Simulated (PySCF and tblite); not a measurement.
Values are calculated unless marked as measured or tabulated.
C₆H₆O₂, numbered as in [CH3:1][C:2](=[O:3])[c:4]1[cH:5][cH:6][o:7][cH:8]1.

Conformers came from 60 starts (ETKDG and KDG, MMFF94s, GFN2-xTB); geometries are GFN2-xTB. Energies: BHandHLYP-D3(BJ)/def2-SVP, with GFN2-xTB thermal terms (modes under about 100 cm⁻¹ blended into free rotors). Symmetry numbers and mirror images are counted. Conformers within 3 kcal/mol (GFN2-xTB free energy) were kept, 4 at most. GIAO shieldings: PBE0/6-31++G**. Shifts are against TMS (¹H), TMS (¹³C) at the same level. Run with PySCF (density fitting) and tblite.

Predict the averaged NMR shifts at 298.15 K.

¹H: 8.24 (H8, 1H), 7.64 (H6, 1H), 7.26 (H5, 1H), 2.41 (H1, 3H) ppm. ¹³C: 184.4 (C2), 142.3 (C8), 138.0 (C6), 127.3 (C4), 108.7 (C5), 28.8 (C1) ppm.

How do the conformers differ?

Torsions listed: O3–C2–C4–C5.
```
conformer  shape  weight %
        1     0°      64.0
        2   180°      36.0
```

```tsv
signal	1	2	average
H1	2.41	2.40	2.41
H5	7.40	7.03	7.26
H6	7.66	7.61	7.64
H8	8.14	8.42	8.24
C1	28.4	29.5	28.8
C2	183.8	185.4	184.4
C4	127.8	126.6	127.3
C5	108.8	108.4	108.7
C6	138.2	137.5	138.0
C8	141.9	143.0	142.3
```

Which signal moves most, for its nucleus, between 150 and 400 K through the change of populations alone?

H5: 7.30 ppm at 150 K, 7.29 ppm at 200 K, 7.27 ppm at 250 K, 7.26 ppm at 298.15 K, 7.25 ppm at 400 K.

Shifts are unscaled: against experiment ¹³C can be off by 15 ppm or more and ¹H by 0.8 ppm.


Conformer gaps in def2-SVP on xTB geometries can be 2 kcal/mol too large for S=O, P=O and other polar bonds.

The calculation behind this (14 atoms in its input) took 48 s (wall time) on one thread of Arm Neoverse V1. The host was shared, so the time is rough.
